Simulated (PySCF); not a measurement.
Isomers of C6H9N, mass 95.073 u with the commonest isotopes. The calculation used PySCF 2.14.0, PBE0-D3(BJ)/def2-SVP geometry optimisation, gas phase. One conformer each, none proved a minimum here; rigid rotors.

Question: Order these by dipole moment, largest first.
A. `[CH2:1]=[C:2]=[C:3]([CH3:4])/[CH:5]=[N:6]/[CH3:7]` with C2–C3–C5–N6 180°
B. `C=C1C=CCN1C`
C. `[CH2:1]=[C:2]1[CH2:3][C@@H:4]1/[CH:5]=[N:6]/[CH3:7]` with C3–C4–C5–N6 148°

Answer: B (1.85 D), C (1.36 D), A (1.12 D).

Question: Order these by rotational constant A, smallest first.
A. `[CH2:1]=[C:2]1[CH2:3][C@@H:4]1/[CH:5]=[N:6]/[CH3:7]` with C3–C4–C5–N6 148°
B. `[CH2:1]=[C:2]=[C:3]([CH3:4])/[CH:5]=[N:6]/[CH3:7]` with C2–C3–C5–N6 180°
C. `[NH2:1][C@H:2]1[CH:3]=[CH:4][CH:5]=[CH:6][CH2:7]1` with H–N1–C2–C3 176° and -67°, N1–C2–C3–C4 160°, C3–C4–C5–C6 -14°, C5–C6–C7–C2 31°, N1–C2–C7–C6 -170°
D. `C=C1C=CCN1C`

Answer: D (3849 MHz), C (5007 MHz), B (5546 MHz), A (6825 MHz).

Question: Order these by rotational constant B, largest first.
A. `[CH2:1]=[C:2]1[CH2:3][C@@H:4]1/[CH:5]=[N:6]/[CH3:7]` with C3–C4–C5–N6 148°
B. `[CH2:1]=[C:2]=[C:3]([CH3:4])/[CH:5]=[N:6]/[CH3:7]` with C2–C3–C5–N6 180°
C. `C=C1C=CCN1C`
D. `[NH2:1][C@H:2]1[CH:3]=[CH:4][CH:5]=[CH:6][CH2:7]1` with H–N1–C2–C3 176° and -67°, N1–C2–C3–C4 160°, C3–C4–C5–C6 -14°, C5–C6–C7–C2 31°, N1–C2–C7–C6 -170°

Answer: C (3234 MHz), D (2461 MHz), B (1396 MHz), A (1314 MHz).

```csv
SMILES,point group,Ia (u·Å²),Ib (u·Å²),Ic (u·Å²),κ,μa (D),μb (D),μc (D)
C=C=C(C)/C=N/C,Cs,91.12,362.08,443.41,-0.88,0.44,1.03,0.00
C=C1C=CCN1C,–,131.31,156.29,280.75,0.40,0.76,1.68,0.14
C=C1C[C@@H]1/C=N/C,C1,74.05,384.60,425.77,-0.95,0.54,0.06,1.25
N[C@H]1C=CC=CC1,C1,100.94,205.39,291.60,-0.56,0.04,1.26,0.52
```

Run times: 4 timed runs behind this (PBE0-D3(BJ)/def2-SVP geometry optimisation; inputs of 16 atoms) took 52 s to 2.1 min of wall time each, on one thread of Arm Neoverse N1 or Intel Xeon Platinum 8259CL (where recorded). Some hosts were shared, so the times are rough.
